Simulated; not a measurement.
Ideal-gas functions of H3O2PSe, SMILES `OP(O)[SeH]` at 400 K and 1 bar, from a frequency run at PBE0-D4/def2-TZVP.

Molar mass 144.96 g/mol, point group C1 (symmetry number 1), electronic degeneracy 1, moments of inertia 69.291, 254.211, 290.309 u Å². Harmonic wavenumbers (cm⁻¹, unscaled): 76, 208, 231, 267, 308, 370, 409, 629, 846, 857, 997, 1049, 2426, 3867, 3872.

Use S(trans) = R[1.5 ln M + 2.5 ln T − 1.1517]; rotational temperatures θ = 24.2544 K / I; S(rot) = R[ln(√π/σ · √(T³/θAθBθC)) + 1.5]; for each mode x = 1.438777 ν̃/T, S = R[x/(eˣ − 1) − ln(1 − e⁻ˣ)] and H = RT x/(eˣ − 1); 1 cm⁻¹ = 0.0119627 kJ/mol; R = 8.31446 J/(mol·K).

Problem. By hand: the entropy, in J/(mol·K).

Solution. Translation 177.0. Rotation: θ = 0.35, 0.0954, 0.0835 K, giving 116.4. Vibration, mode by mode: 19.12, 10.92, 10.09, 8.96, 7.88, 6.53, 5.82, 3.10, 1.67, 1.62, 1.08, 0.93, 0.01, 0.00, 0.00, in all 77.7. Electronic 0.0. Sum 371.1 J/(mol·K).

Problem. By hand: H − E and G − E in kJ/mol, counted from the electronic energy.

Solution. Zero-point energy ½ × 16412 × 0.0119627 = 98.2; thermal vibration 16.6; translation, rotation and pV give 4 RT = 13.3. H − E = 128.1 kJ/mol, and G − E = 128.1 − 400 × 371.1/1000 = -20.3 kJ/mol.

Vibration gives 21 % of the entropy, 19.1 J/(mol·K) of it from the mode under 150 cm⁻¹: soft modes count most, and the harmonic formula is weakest for them. The sum counts one conformer and one mirror image; others add a mixing term.

Wall times of runs on this molecule (7 atoms): PBE0-D4/def2-TZVP vibrational analysis, 74 s; PBE0-D4/def2-TZVP relaxation, 93 s. They ran on 2 threads of Intel Xeon Platinum 8581C. The hosts were shared, and the program was a development build.
